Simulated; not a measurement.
C2H6BN can be A, `CB1CN1`, or B, `B/C=N/C`.

Isolated molecules relaxed with PBE0-D4/def2-TZVP; ΔE leaves out vibrations. CCSD(T)/CBS is the MP2 limit (def2-TZVPP, def2-QZVPP) plus CCSD(T) − MP2 in def2-TZVPP, frozen cores. DFT in def2-TZVPP.

A:

Z-matrix (Å, degrees):
```
C
B 1 1.548
H 1 1.094 2 110.2
H 1 1.094 2 110.2 3 116.7
H 1 1.092 2 113.2 3 -121.7
C 2 1.565 1 153.3 3 -58.4
N 2 1.347 1 146.7 3 121.8
H 6 1.091 2 121.7 1 -79.0
H 6 1.090 2 121.8 1 79.2
H 7 1.002 2 158.0 1 0.8
```

B:

Z-matrix (Å, degrees):
```
C
N 1 1.434
H 1 1.099 2 114.0
H 1 1.094 2 108.6 3 -122.5
H 1 1.094 2 108.6 3 122.5
C 2 1.276 1 118.5 3 -0.1
B 6 1.554 2 119.4 1 -179.9
H 6 1.104 2 119.1 1 0.0
H 7 1.196 6 120.5 2 179.8
H 7 1.192 6 118.9 2 -0.2
```

Question: Which is lower in electronic energy at CCSD(T)/CBS, and by how much? (An estimate is asked.)

Answer: Computed: A, by 121.5 kJ/mol.

Question: Give E(B) − E(A) in kJ/mol with r2SCAN-D4, BLYP-D4, ωB97M-V, CCSD/def2-TZVPP, MP2/def2-TZVPP, CCSD(T)/def2-SVP, PBE-D4. (Best estimate.)

Answer: Computed: r2SCAN-D4 134.0, BLYP-D4 106.6, ωB97M-V 132.4, CCSD/def2-TZVPP 116.4, MP2/def2-TZVPP 130.9, CCSD(T)/def2-SVP 118.6, PBE-D4 135.1. None reverses the order clearly.

Question: Does the order hold for the free energy at 298.15 K (harmonic terms from PBE0-D4)? (An estimate is asked.)

Answer: The calculation gave: Yes: G(B) − G(A) = +113.0 kJ/mol.

Largest T1 diagnostic: 0.012.

From r2SCAN to r2SCAN0 (25 % exact exchange), in def2-TZVPP and without D4, E(B) − E(A) moves by +6.5 kJ/mol. In def2-TZVPP, CCSD(T) changes the Hartree–Fock value by +25.8 kJ/mol (the triples alone add −0.4 kJ/mol) and MP2 changes it by +40.7 kJ/mol.

Wall times of runs on species here (10 atoms): BLYP-D4/def2-TZVPP single point (2 runs), 2 to 2.4 s each; PBE-D4/def2-TZVPP single point (2 runs), 2.2 to 2.8 s each; r2SCAN-D4/def2-TZVPP single point (2 runs), 3.9 to 5 s each; wB97M-V/def2-TZVPP single point (2 runs), 9 to 12 s each; MP2/def2-QZVPP single point (2 runs), 18 to 26 s each; PBE0-D4/def2-TZVP vibrational analysis (2 runs), 92 s to 2 min each. They ran on 2 threads of Arm Neoverse V1 or Arm Neoverse V2. The hosts were shared with other jobs. The program was a development build.
